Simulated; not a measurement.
Energy difference 2 R1 → P1 + P2, each structure at its B3LYP-D3(BJ)/def2-SVP stationary point, reached from a drawn start (curvature not checked).
P1: H2O (SMILES O), charge 0, multiplicity 1.
R1: H4O4Si (SMILES O[Si](O)(O)O), charge 0, multiplicity 1.
P2: H6O7Si2 (SMILES O[Si](O)(O)O[Si](O)(O)O), charge 0, multiplicity 1.

P less R. No zero-point or thermal terms. One arrangement of each flexible species, with no search for the lowest.

Cores are frozen in the correlated methods.

The values were computed with an electronic-structure code (Gaussian orbitals). No computed number here is a measurement.

Total energies in hartree:

```
structure  PBE/def2-TZVPP  PBE0/def2-TZVPP  CCSD(T)/cc-pV(D+d)Z
---------  --------------  ---------------  -------------------
P1             -76.380213       -76.380639           -76.241267
R1            -592.700926      -592.728378          -591.825700
P2           -1109.025854     -1109.080922         -1107.419920
```

Task: Work out the reaction energy at each level in kcal/mol (1 hartree = 627.50947 kcal/mol), and say how far PBE/def2-TZVPP lies from CCSD(T)/cc-pV(D+d)Z.

Result: 
- PBE/def2-TZVPP: (-76.380213) + (-1109.025854) − 2 × (-592.700926) = -0.004215 hartree = -2.64 kcal/mol
- PBE0/def2-TZVPP: (-76.380639) + (-1109.080922) − 2 × (-592.728378) = -0.004805 hartree = -3.02 kcal/mol
- CCSD(T)/cc-pV(D+d)Z: (-76.241267) + (-1107.419920) − 2 × (-591.825700) = -0.009787 hartree = -6.14 kcal/mol
PBE/def2-TZVPP less CCSD(T)/cc-pV(D+d)Z: 3.50 kcal/mol. CCSD(T)/cc-pV(D+d)Z is the level counted from, and no exact or measured value. Its double-zeta basis is small and differs from that of the PBE run, so the difference mixes the effects of method and basis.

The program is a first-principles code.
